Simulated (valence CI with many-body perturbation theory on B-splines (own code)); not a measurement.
**Cn C: fill in the table**

Level of theory: valence CI with perturbative core correlation (CI+MBPT): three valence electrons over a frozen Dirac-Fock core [Ne], a basis of 11 s, 11 p, 9 d, 7 f, 5 g, 2 h, 1 i functions for each j, with the one-electron correlation potential Σ1 (screened to all orders), the two-electron term Σ2, the three-electron term Σ3, Breit, model QED; selected single and double excitations, second order for the rest (own B-spline code, finite nucleus).

The last digits are not significant, and no measured levels were compared; by estimate large intervals hold to a few tenths of a per cent, small ones and those within an open d or f shell to about a per cent. The start configuration was taken from a lighter ion of the sequence.

```tsv
Level	E (× 10³ cm⁻¹)
(3s^2 3p1/2) J=1/2	0.00
(3s 3p1/2^2) J=1/2	2642.2
(3s^2 3p3/2) J=3/2	24422
(3s 3p1/2 3p3/2) J=3/2 [a]	26590
(3s 3p1/2 3p3/2) J=5/2	?
(3s 3p1/2 3p3/2) J=3/2 [b]	?
(3s 3p1/2 3p3/2) J=1/2	27267
(3s^2 3d3/2) J=3/2	27735
(3s 3p1/2 3d3/2) J=3/2 [a]	29433
(3s 3p1/2 3d3/2) J=5/2	29720
(3p1/2^2 3p3/2) J=3/2	29746
(3s 3p1/2 3d3/2) J=1/2	?
(3s 3p1/2 3d3/2) J=3/2 [b]	?
(3s^2 3d5/2) J=5/2	31937
(3p1/2^2 3d3/2) J=3/2	32615
(3s 3p1/2 3d5/2) J=5/2 [a]	?
(3s 3p1/2 3d5/2) J=7/2	?
(3s 3p1/2 3d5/2) J=5/2 [b]	34527
(3s 3p1/2 3d5/2) J=3/2	34559
(3p1/2^2 3d5/2) J=5/2	37289
```

Levels are named by their leading jj configuration (3d3/2^4 stands for four electrons in 3d with j = 3/2), which in mixed levels can hold well under half, so a name can repeat and another be missing. Letters in brackets count levels of one name in rising energy.

(1) The levels stand in rising order. What does the calculation give for the missing energies?

Answers

(1) (3s 3p1/2 3p3/2) J=5/2 26850; (3s 3p1/2 3p3/2) J=3/2 [b] 27046; (3s 3p1/2 3d3/2) J=1/2 30150; (3s 3p1/2 3d3/2) J=3/2 [b] 30359; (3s 3p1/2 3d5/2) J=5/2 [a] 34152; (3s 3p1/2 3d5/2) J=7/2 34376.

Timing: the calculation behind this took 1.9 min on one thread of Arm Neoverse V1. The host was shared with other jobs.
